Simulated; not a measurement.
Results of a calculation; reference values are marked as such.
All-electron atom: Nb V in [Kr] 4d1 (the NIST ground configuration). Code: a radial shooting solver on a logarithmic mesh with Libxc functionals. Model: non-relativistic Kohn-Sham, revPBE, spin-polarised, spherical densities, point nucleus; open shells are filled with parallel spins first (spin-orbit coupling, left out, can overturn this in heavy ions); relativity is left out, which matters for an element this heavy.

Radial electron density D(r) = 4 pi r^2 rho(r):

```
   r/bohr * D(r) (the largest magnitude, 62.5, reaches the edge; | marks zero)
 0.005747 |          *
 0.006584 |            *
 0.007604 |               *
 0.008711 |                   *
  0.01006 |                       *
  0.01153 |                          *
  0.01331 |                               *
  0.01525 |                                   *
  0.01761 |                                      *
  0.02018 |                                         *
   0.0233 |                                           *
   0.0267 |                                            *
  0.03083 |                                           *
  0.03533 |                                         *
   0.0408 |                                       *
  0.04674 |                                      *
  0.05398 |                                     *
  0.06185 |                                      *
  0.07142 |                                          *
  0.08183 |                                              *
   0.0945 |                                                   *
   0.1083 |                                                      *
    0.125 |                                                      *
   0.1433 |                                                  *
   0.1654 |                                           *
   0.1895 |                                     *
   0.2189 |                                  *
   0.2508 |                                  *
   0.2896 |                                     *
   0.3318 |                                        *
   0.3832 |                                        *
   0.4391 |                                    *
   0.5071 |                            *
   0.5809 |                   *
   0.6709 |            *
   0.7686 |         *
   0.8877 |        *
    1.017 |        *
    1.175 |       *
    1.346 |      *
    1.554 |    *
     1.78 |  *
    2.056 |*
    2.356 |*
    2.721 *
    3.117 *
      3.6 *
    4.124 *
    4.763 *
    5.457 *
```

D(r) has 4 maxima, at r = 0.0267, 0.115, 0.357, 0.977 bohr, and minima at 0.0527, 0.232, 0.939 bohr, inside which lie 2.05, 11.16, 29.67 electrons.

The run behind this took 0.16 s of wall time on one thread of Arm Neoverse V2. The host was shared with other jobs.
